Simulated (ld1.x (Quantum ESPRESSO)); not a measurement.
# Pseudopotential generation for W (Z = 74): TM, PBE, scalar-relativistic.

| Quantity | Value |
| --- | --- |
| Element | W (Z = 74) |
| Generator | ld1.x (Quantum ESPRESSO) 7.5 |
| Type | norm-conserving Troullier–Martins (Kleinman–Bylander form) |
| Functional | PBE |
| Relativity | scalar-relativistic |
| Frozen core | [Xe] 4f14 |
| Valence charge | 6 |
| Reference configuration | 5d4 6s2 6p0 |
| Partial waves | 6s (bound): rc 2.15 bohr; 6p (bound, empty): rc 3.25 bohr; 5d (bound): rc 2.50 bohr |
| Local potential | all-electron potential smoothed inside 1.65 bohr (lloc = -1) |
| Core correction | none |

(1) Estimate the cutoffs (Ry, on a coarse ladder) from which the occupation-weighted sum of valence levels, in a spherical-Bessel basis at the reference potential, stays within 10 and 1 mRy of its value at 400 Ry.

(2) What does a ghost test show?

## Answers

(1) 30 Ry and 35 Ry.

(2) Ghost states, extra bound levels that the all-electron valence spectrum of the same l lacks: s at -89.0 eV, p at -32.5 eV. A true bound ghost makes a file unfit for plane-wave use.

Its largest configuration-test error is +140 meV (5d3 6s0 6p0). 2 of 7 tests not solved or not reliable. Not counted: 5d4 6s0 6p1 (solver errors, printed error -2.1 eV); 5d3 6s2 6p1 (solver errors, printed error -193 eV).

Time and hardware: the run behind this took 2.3 s of wall time on one thread (processor not recorded).
